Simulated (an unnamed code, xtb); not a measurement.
One start relaxed at several levels (xtb for GFN2-xTB, else the unnamed code in def2-TZVP; correlated levels with the program's default frozen cores; the unnamed code runs restricted): ClH5OSi2 (intended: SMILES O[Si@@H]([SiH3])Cl), torsions set: H5-O1-Si2-Cl4 = 120 deg, Cl4-Si2-Si3-H7 = 60 deg.

```xyz
9

O     -0.7105     0.0259    -1.9618
Si     0.5289    -0.2903    -0.8177
Si    -0.1563     0.3284     1.2161
Cl     0.9634    -2.3380    -0.8090
H     -1.4476     0.4188    -1.4297
H      1.7377     0.4656    -1.1786
H      0.9080     0.0537     2.1928
H     -0.4609     1.7667     1.2118
H     -1.3628    -0.4308     1.5760
```
Charge 0, spin multiplicity 1.

MP2 started from a stationary point reached with PBE0/def2-TZVP. Bonds are judged by distance (1.2 times the sum of covalent radii, 1.32 for bridging hydrogen, 1.5 where pieces are held stiffly; atoms across a flat four-ring of two O, N, S or halogen bridges, and doubly bridged s-block atoms, are not joined).

```csv
level,first stationary point,lowering from it (kcal/mol),final structure,point group,Cl–Si bonds (Å),O–Si bonds (Å),Si–Si bonds (Å),lowest mode (cm⁻¹),"rough cost (core-s, shared machine)"
GFN2-xTB,minimum,0.0,same bonds,C1,2.046,1.627,2.309,36,-
PBE,minimum,0.0,same bonds,C1,2.085,1.659,2.354,92,200
PBE0,minimum,0.0,same bonds,C1,2.068,1.640,2.344,94,300
MP2,minimum,0.0,same bonds,C1,2.068,?,?,98,700 (from a pre-relaxed start)
```

Problem. Estimate the withheld MP2 entries.

Solution. 
- MP2, O–Si bonds (Å): 1.646
- MP2, Si–Si bonds (Å): 2.348

GFN2-xTB: Another start of this set ends 0.95 kcal/mol lower at this level (same bonds; that end against this one: sorted bond angles differing by up to 9°; H–O–Si–Si torsions 168° against 69°; C1).
MP2: Another start of this set ends 0.32 kcal/mol lower at this level (same bonds; that end against this one: another conformation, H–O–Si–Si torsions 180° against 57°; C1).
